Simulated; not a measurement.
Species: Es36+. Configuration: [Kr] 4d10 4f14 5s2 5p1 (the NIST ground configuration). Method: Dirac Kohn-Sham, BLYP, spin-unpolarised, spherical densities, point nucleus; open shells fill j = l - 1/2 first; computed with a radial shooting solver on a logarithmic mesh with Libxc functionals.

Radial electron density D(r) = 4 pi r^2 rho(r):

```
   r/bohr * D(r) (the largest magnitude, 194, reaches the edge; | marks zero)
 0.000973 |         *
 0.001115 |          *
 0.001267 |            *
  0.00144 |              *
 0.001637 |                *
 0.001875 |                   *
 0.002131 |                      *
 0.002422 |                         *
 0.002753 |                            *
 0.003154 |                               *
 0.003585 |                                  *
 0.004074 |                                     *
  0.00463 |                                       *
 0.005305 |                                          *
 0.006029 |                                           *
 0.006853 |                                            *
 0.007788 |                                             *
 0.008923 |                                            *
  0.01014 |                                           *
  0.01153 |                                         *
   0.0131 |                                        *
  0.01501 |                                      *
  0.01706 |                                      *
  0.01939 |                                       *
  0.02204 |                                          *
  0.02525 |                                              *
  0.02869 |                                                  *
  0.03261 |                                                     *
  0.03706 |                                                      *
  0.04246 |                                                     *
  0.04826 |                                                  *
  0.05485 |                                              *
  0.06234 |                                            *
  0.07142 |                                            *
  0.08118 |                                               *
  0.09226 |                                                   *
   0.1049 |                                                     *
   0.1201 |                                                   *
   0.1365 |                                              *
   0.1552 |                                       *
   0.1764 |                                  *
   0.2021 |                                  *
   0.2297 |                                    *
    0.261 |                                      *
   0.2967 |                                   *
   0.3399 |                             *
   0.3863 |                     *
   0.4391 |             *
    0.499 |        *
   0.5717 |    *
   0.6498 |  *
   0.7385 |*
   0.8394 *
   0.9616 *
    1.093 *
    1.242 *
    1.412 *
```

D(r) has 4 maxima, at r = 0.00754, 0.0377, 0.107, 0.261 bohr, and minima at 0.0163, 0.0670, 0.191 bohr, inside which lie 2.12, 10.83, 30.56 electrons.

Time and hardware: the run behind this needed 0.1 s of wall time on one thread (processor not recorded).
